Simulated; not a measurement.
The numbers below are computed, except where a source is named.
All-electron atom: Am IV in [Rn] 5f6. Code: a radial shooting solver on a logarithmic mesh with Libxc functionals. Model: scalar-relativistic Kohn-Sham, PBE, spin-polarised, spherical densities, finite nucleus; open shells are filled with parallel spins first (spin-orbit coupling, left out, can overturn this in heavy ions); Fermi nuclear charge, rms radius 5.9048 fm.

Local quantities along the radius. ELF = 1/(1 + alpha^2) is the electron localisation function; alpha = (tau - tau_W)/tau_unif compares the Pauli kinetic energy density with that of the uniform gas (summed over spins). tau is taken from the large components.

```
   r/bohr * ELF (the largest magnitude, 1, reaches the edge; | marks zero)
 0.001128 |                                                      *
 0.001529 |                                                      *
 0.002089 |                                                      *
 0.002831 |                                                      *
 0.003836 |                                                      *
 0.005199 |                                                     *
 0.007047 |                                                    *
  0.00955 |                                              *
  0.01294 |                              *
  0.01754 |                  *
  0.02396 |                        *
  0.03248 |                                     *
  0.04402 |                                       *
  0.05965 |                        *
  0.08085 |                     *
   0.1096 |                                    *
   0.1485 |                              *
   0.2013 |                 *
   0.2749 |                                    *
   0.3726 |                                *
    0.505 |                *
   0.6844 |                                  *
   0.9276 |                           *
    1.257 |                        *
    1.704 |                                *
    2.309 |                     *
    3.154 |  *
    4.275 *
    5.794 *
```

On this mesh the ELF has minima near r = 0.018, 0.069, 0.20, 0.50, 1.1 bohr, which separate the shells, and maxima near 0.038 (0.74), 0.13 (0.70), 0.32 (0.71), 0.68 (0.63), 1.7 (0.60).

Run time: the calculation behind this took 0.47 s of wall time on one thread of Arm Neoverse N1. The host was shared with other jobs.
